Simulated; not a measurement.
Harmonic frequencies (cm⁻¹) at PBE0-D4/def2-TZVP from the program: 35, 84, 88, 246, 248, 344, 516, 550, 553, 736, 880, 921, 952, 976, 985, 1067, 1225, 1257, 1405, 1470, 1486, 1491, 2212, 2219, 2240, 3044, 3091, 3114, 3122, 3158.

Each molecule was computed in one conformer, which needn't be the lowest.

Problem. Which molecule is it?
A. `C[Te]B(O)O`
B. `[CH3][Al]([CH3])[TeH]`
C. `C=CC[Te][Hf]([Cl])([Cl])[Cl]`
D. `CC[Te][SiH3]`

Solution. D.

Wall-clock times of runs on species here: PBE0-D4/def2-TZVP vibrational analysis (4 runs), 2.5 to 5.2 min each. They ran on 2 to 4 threads of AMD EPYC 7R13 or Arm Neoverse V1 (where recorded), plus one NVIDIA H100 GPU for one of the runs. Some shared hosts and GPUs; development build.
